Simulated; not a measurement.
Results of a calculation; reference values are marked as such.
Species: No. Configuration: [Rn] 5f14 6d1 7p1 (not the ground configuration). Code: a radial shooting solver on a logarithmic mesh with Libxc functionals. Model: Dirac Kohn-Sham, PBEsol, spin-unpolarised, spherical densities, point nucleus; open shells are shared between the two j in proportion to 2j + 1.

Normalised radial functions P(r) = r R(r) (large component), r in bohr:

r	7p1/2
0.000689	0.0033
0.001141	0.0049
0.001903	0.0075
0.00315	0.0116
0.005215	0.0183
0.008633	0.0281
0.0144	0.0389
0.02384	0.0394
0.03947	0.0098
0.06534	-0.0455
0.109	-0.0347
0.1805	0.0694
0.2987	-0.0004
0.4945	-0.1053
0.8186	0.1240
1.366	0.1198
2.261	-0.2372
3.743	-0.4710
6.195	-0.3735
10.34	-0.1060
17.11	-0.0079

7p1/2: eigenvalue -2.289 eV, 5 radial nodes at r = 0.0434, 0.130, 0.298, 0.649, 1.65 bohr, <r> = 5.07 bohr, 90 % of the charge inside 7.66 bohr.

Timing: the run behind this took 0.27 s on one thread (processor not recorded).
